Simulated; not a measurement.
Computed with an electronic-structure code on PBE0-D4/def2-TZVP structures; ΔE is electronic, products minus reactants. CCSD(T)/CBS is the MP2 limit (def2-TZVPP, def2-QZVPP) plus CCSD(T) − MP2 in def2-TZVPP, frozen cores. DFT in def2-TZVPP. def2 core potentials past Kr. For Se, Sn outer-core shells are correlated without core-valence functions, which leaves a few kJ/mol of doubt a bond. Scalar relativity is left out up to krypton. Each species was taken in one conformer, which may not be the lowest.

Reaction (redistribution): `[CH3][SnH2][SeH]` + `C=C(Cl)[SiH2]S` → `[CH3][SnH2][SiH2]S` + `C=C(Cl)[SeH]`

CCSD(T)/CBS gives +1.14 eV.

(1) Another level gave +1.05 eV. Which?
A. ωB97X-V/def2-TZVPP
B. HF/def2-TZVPP
C. PBE-D4/def2-TZVPP
D. PBE0/def2-TZVPP

Largest T1 diagnostic among the species: 0.012.

## Answers

(1) D. PBE0 1.05, ωB97X-V 1.11, HF/def2-TZVPP 1.35, PBE-D4 0.97 eV.

In def2-TZVPP, CCSD(T) changes the Hartree–Fock value by −0.27 eV (the triples alone add −0.03 eV) and MP2 changes it by −0.25 eV. From PBE to PBE0 (25 % exact exchange), in def2-TZVPP and without D4, ΔE moves by +0.08 eV.

CCSD(T)/CBS has its own doubt, a few kJ/mol and more with outer-core shells, so smaller differences from it don't rank the levels.

Wall-clock times of runs on species here (7 to 12 atoms): PBE-D4/def2-TZVPP single point (4 runs), 2.7 to 3.4 s each; PBE0-D4/def2-TZVP vibrational analysis (3 runs), 2.1 to 3.1 min each. They ran on 2 to 4 threads of various AMD EPYC and Arm Neoverse processors (where recorded). Some hosts were shared, and the program was a development build.
